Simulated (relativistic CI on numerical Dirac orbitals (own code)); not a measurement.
Computed by Dirac-Coulomb-Breit CI, orbitals from a KLI potential per configuration, model QED (radiative potential, 1s self-energy scaled to tabulated hydrogen-like ionisation energies), valence Slater integrals scaled by 0.85, P86 correlation energy added to each configuration (own radial code, finite nucleus).

Configurations in the expansion (outside the closed core [Xe] 4f14): 5d¹⁰6s², 5d¹⁰6s6p, 5d¹⁰6s6d, 5d¹⁰6s6f, 5d¹⁰6s7s, 5d¹⁰6s5f, 5d¹⁰6p6d, 5d⁹6s²5f, 5d¹⁰6s7p, 5d⁹6s²6p, 5d¹⁰6s7d, 5d¹⁰6s8s, 5d⁹6s²5g, 5d¹⁰6s8p, 5d¹⁰6s5g, 5d¹⁰5g6p, 5d¹⁰6p7s, 5d¹⁰6s8d, 5d¹⁰6s9s, 5d¹⁰6s7f, 5d¹⁰5f6d, 5d⁹6s²7s, 5d¹⁰6d6f, 5d¹⁰6p², 5d⁹5f6p², 5d¹⁰6d², 5d⁹5f6d², 5d¹⁰5f², 5d⁹5f³, 5d¹⁰5f6p, 5d⁹5f²6p, 5d¹⁰6f², 5d⁹5f6f², 5d¹⁰5g², 5d⁹5f5g². Double excitations out of closed p, d and f shells are left out; levels of such configurations are missing from the list, as are those of other unlisted configurations, and high levels can miss mixing partners. These lack a partner that the ground configuration has and come out too high: 5d⁹6s²6p, 5d⁹6s²5g, 5d⁹6s²7s.

At this charge configurations can still be misplaced by up to about 7 % of their energy. Levels and lines within the n = 5 or 6 shells can be off by up to 10 % or somewhat more, and those that change n by about 2 %, since core polarisation is missing. Levels that differ in their count of f electrons can be misplaced by several ten thousand cm⁻¹, since the correlation energy of f electrons is missing or only estimated; rates across such gaps can be off by orders of magnitude.

Outline of the computed level scheme of Po V. Lowest level of each configuration: 5d¹⁰6s² ¹S0 at 0.0000 eV; 5d¹⁰6s6p ³P°0 at 9.1372 eV; 5d¹⁰6p² ³P0 at 23.4528 eV; 5d¹⁰6s6d ³D1 at 28.7757 eV; 5d¹⁰6s7s ³S1 at 29.9701 eV; 5d¹⁰6s5f ³F°3 at 31.4268 eV; 5d⁹6s²6p ³P°2 at 31.6163 eV; 5d¹⁰6s7p ³P°0 at 33.9906 eV; 5d¹⁰6p6d ³F°2 at 39.8247 eV.

Some strong electric-dipole decays among the lowest 40 levels: 5d⁹6s²6p ¹P°1 → 5d¹⁰6s² ¹S0 (2.8e+10 s⁻¹); 5d¹⁰6p² ¹S0 → 5d¹⁰6s6p ¹P°1 (1.5e+10 s⁻¹); 5d¹⁰6p² ¹D2 → 5d¹⁰6s6p ¹P°1 (1.5e+10 s⁻¹); 5d¹⁰6s6d ³D2 → 5d¹⁰6s6p ³P°1 (1.2e+10 s⁻¹); 5d¹⁰6p6d ³D°1 → 5d¹⁰6p² ³P0 (9.4e+09 s⁻¹); 5d¹⁰6s6d ³D3 → 5d¹⁰6s6p ³P°2 (8.8e+09 s⁻¹); 5d¹⁰6s6d ³D1 → 5d¹⁰6s6p ³P°0 (6.8e+09 s⁻¹); 5d¹⁰6p² ³P2 → 5d¹⁰6s6p ³P°2 (6.5e+09 s⁻¹).

LS names give the leading component of a level, which can be under half, so a name can repeat, a term be missing and a line seem to break the LS rules.

Time and hardware: the run behind this took 11 s (wall time) on one thread of Arm Neoverse V1. The host was shared with other jobs.
